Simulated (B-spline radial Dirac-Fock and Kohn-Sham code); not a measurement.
Dipole and non-dipole photoemission parameters of Sg⁴⁺ 5f7/2

System: seaborgium as Sg⁴⁺ in the configuration [Rn] 5f14 6d2 (predicted ground configuration); threshold 79.13 eV (orbital energy of the model). Model: Dirac-Hartree-Slater photoionisation with a Latter tail; cross sections with all multipoles, angular parameters from the dipole term and its interference with E2. Program: an atomic code on a B-spline grid.

| hν (eV) | σ (kb) | β | γ | δ |
| --- | --- | --- | --- | --- |
| 156 | 8410 | 0.496 | -0.024 | -0.002 |
| 176 | 4600 | 0.679 | -0.044 | -0.006 |
| 182 | 3760 | 0.743 | -0.053 | -0.007 |
| 184 | 3500 | 0.765 | -0.057 | -0.007 |
| 221 | 856 | 1.277 | -0.194 | -0.008 |
| 235 | ? | ? | ? | ? |
| 300 | 70.8 | -0.414 | -0.945 | 0.269 |
| 328 | 106 | -0.994 | -0.345 | 0.191 |
| 400 | 232 | -0.374 | 0.045 | 0.068 |
| 422 | 261 | -0.230 | 0.068 | 0.053 |
| 561 | 324 | 0.292 | 0.072 | 0.010 |
| 724 | 285 | 0.582 | 0.022 | -0.001 |
| 770 | 268 | 0.639 | 0.009 | -0.001 |
| 805 | 255 | 0.678 | 0.000 | -0.001 |
| 1130 | 153 | 0.909 | -0.042 | 0.010 |
| 1470 | 91.1 | 1.026 | -0.025 | 0.025 |
| 1486.9 | 88.9 | 1.030 | -0.023 | 0.026 |
| 1790 | 58.2 | 1.084 | 0.023 | 0.039 |
| 2000 | 44.4 | 1.107 | 0.065 | 0.048 |
| 3840 | 7.17 | 1.114 | 0.504 | 0.115 |
| 3920 | 6.73 | 1.111 | 0.523 | 0.118 |
| 4000 | 6.33 | 1.109 | 0.541 | 0.120 |
| 5150 | 2.83 | 1.066 | 0.788 | 0.159 |
| 7100 | 0.947 | 0.991 | 1.139 | 0.224 |
| 7470 | 0.791 | 0.978 | 1.196 | 0.236 |
| 8240 | 0.556 | 0.950 | 1.307 | 0.261 |
| 12000 | 0.137 | 0.837 | 1.730 | 0.380 |
| 13300 | 0.0916 | 0.804 | 1.842 | 0.420 |

Task: Give the values at 235 eV.

Result: σ = 477 kb, β = 1.519, γ = -0.313, δ = 0.000.

Values without a named source are computed, but for edge energies of neutral atoms, which are taken from tables.
